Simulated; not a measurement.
All-electron atom: Fr I in [Rn] 7s1 (the NIST ground configuration). Method: scalar-relativistic Kohn-Sham, LB94 model potential, spin-polarised, spherical densities, finite nucleus; open shells are filled with parallel spins first (spin-orbit coupling, left out, can overturn this in heavy ions); Fermi nuclear charge, rms radius 5.6951 fm; computed with a radial shooting solver on a logarithmic mesh with Libxc functionals.

X-ray form factor f0, the Fourier transform of the density (f0(0) = 87):

| sin(theta)/lambda (1/angstrom) | f0 (electrons) |
|---|---|
| 0.05 | 85.446 |
| 0.1 | 81.844 |
| 0.15 | 77.545 |
| 0.2 | 73.153 |
| 0.25 | 68.967 |
| 0.3 | 65.110 |
| 0.4 | 58.316 |
| 0.5 | 52.447 |
| 0.6 | 47.326 |
| 0.8 | 39.094 |
| 1 | 32.876 |
| 1.25 | 26.790 |
| 1.5 | 22.087 |
| 2 | 16.324 |

The run behind this needed 27 s (wall time) on one thread (processor not recorded).
